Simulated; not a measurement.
All-electron atom: Ga II in [Ar] 3d10 4s2.

All-electron calculation, Dirac Kohn-Sham, BLYP, spin-unpolarised, spherical densities, finite nucleus; Fermi nuclear charge, rms radius 3.9973 fm. Program: a radial shooting solver on a logarithmic mesh with Libxc functionals.

Energy parts (eV):
total: -52904.070
kinetic: 53957.470
electron-nucleus: -127394.303
Hartree: 22593.937
exchange-correlation: -2061.174

Orbitals (lengths in bohr, moments of r in powers of bohr):
orbital  occ.  eigenvalue (eV)       <r^4>  small-component weight
1s1/2       2        -10238.05  0.00002599                1.26e-02
2s1/2       2        -1270.308    0.005434                2.41e-03
2p1/2       2        -1125.741    0.003842                2.40e-03
2p3/2       4        -1098.061    0.004086                2.36e-03
3s1/2       2        -156.0684      0.3921                5.45e-04
3p1/2       2        -109.3701      0.5003                4.95e-04
3p3/2       4        -105.7345      0.5339                4.83e-04
3d3/2       4         -27.6064       1.901                3.47e-04
3d5/2       6         -27.1432       1.969                3.44e-04
4s1/2       2         -16.3665       52.73                5.74e-05
4p1/2       0          -9.2257       153.0                3.47e-05
4p3/2       0          -9.0556       161.5                3.38e-05

The highest occupied level is 4s1/2 at -16.366 eV. The density falls to 0.001 e/bohr^3 at r = 3.75 bohr. Summed over all electrons, <r^2> = 24.50 bohr^2, which gives a Langevin (diamagnetic) susceptibility term of -19.4 x 10^-6 cm^3/mol. For comparison, the ionisation energy in NIST's Atomic Spectra Database is 20.515 eV (measured). In exact Kohn-Sham theory the highest level is minus the ionisation energy, but local and semilocal functionals leave it too shallow, through self-interaction and a potential that decays too fast; potentials with the right tail come closer. The electron density at the nucleus is 2.826e+04 e/bohr^3.

Timing: the calculation behind this took 0.11 s (wall time) on one thread (processor not recorded).
